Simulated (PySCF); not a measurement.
## [Lu(HCOO)4]− at several levels of theory

Computed with PySCF 2.14.0 (density fitting, no spin-orbit coupling) at the geometry relaxed with BP86:

```xyz
17
[Lu(HCOO)4]− (singlet in the valence; each metal's 4f electrons, 14 of them, lie in its core potential, out of spins and levels)
Lu    0.0000    0.0000    0.0000
O     1.8948    0.2277    1.4677
O     0.9654    2.0612    0.5899
C     1.8425    1.4826    1.3107
H     2.6084    2.1273    1.8339
O    -0.9657   -0.5898    2.0611
O    -1.8949   -1.4677    0.2277
C    -1.8422   -1.3110    1.4827
H    -2.6082   -1.8341    2.1274
O     0.9654   -2.0612   -0.5899
O     1.8948   -0.2277   -1.4677
C     1.8425   -1.4826   -1.3107
H     2.6084   -2.1273   -1.8339
O    -1.8949    1.4677   -0.2277
O    -0.9657    0.5898   -2.0611
C    -1.8422    1.3110   -1.4827
H    -2.6082    1.8341   -2.1274
```

| level | basis | state | HOMO (eV) | gap (eV) | charge on Lu1 (e) | population of f-type functions on Lu1 (polarisation alone where 4f lies in the core) | dipole about the centre of mass (D) | largest force component (eV/Å) |
| --- | --- | --- | --- | --- | --- | --- | --- | --- |
| BP86 | Lu lcecp-1-SVP with ECP60, O def2-SVP, C def2-SVP, H def2-SVP | singlet | -2.90 | 5.62 | 0.70 | 0.06 | 0.00 | 0.02 |
| TPSS | the same | singlet | -2.88 | 5.87 | 0.81 | 0.06 | 0.00 | 0.18 |
| BP86 | Lu lcecp-1-TZVP with ECP60, O def2-TZVP, C def2-TZVP, H def2-TZVP | singlet | -3.08 | 5.56 | 1.22 | 0.08 | 0.00 | 0.23 |

In the lcecp rows the 4f levels are missing from HOMO and gap, and the state counts the valence alone.

Charges are Mulliken's, which hang on the basis. The relaxation used the grid (50, 194), these runs (75, 302) or, all-electron (x2c bases, spin-free X2C Hamiltonian), (99, 590).

**Question.** A further run in the first row's basis gives HOMO (eV) -3.18, gap (eV) 6.22, charge on Lu1 (e) 1.17, population of f-type functions on Lu1 (polarisation alone where 4f lies in the core) 0.05, dipole about the centre of mass (D) 0.00, largest force component (eV/Å) 0.95. Which level was it?
A. HF
B. M06-L
C. CAM-B3LYP

**Answer.** B. The others give HOMO -8.22 eV (HF); -5.84 eV (CAM-B3LYP).

In the first row's basis the gap widens with exact exchange: 5.6 to 6.2 eV for BP86, TPSS, M06-L (none); 11.0 to 15.6 eV for CAM-B3LYP, Hartree–Fock (rising or full at long range).

A frequency check found unstable modes (1, the lowest at -18 cm⁻¹), so the relaxed geometry is a saddle point, or these are noise. An lcecp potential fixes the number of 4f electrons, so in runs with it no electron can move into or out of that shell.

Run times: 6 timed runs behind this (inputs of 17 atoms) took 12 to 66 s of wall time each (median 26 s), on 4 threads of Arm Neoverse V2. The hosts were shared, so the times are rough.
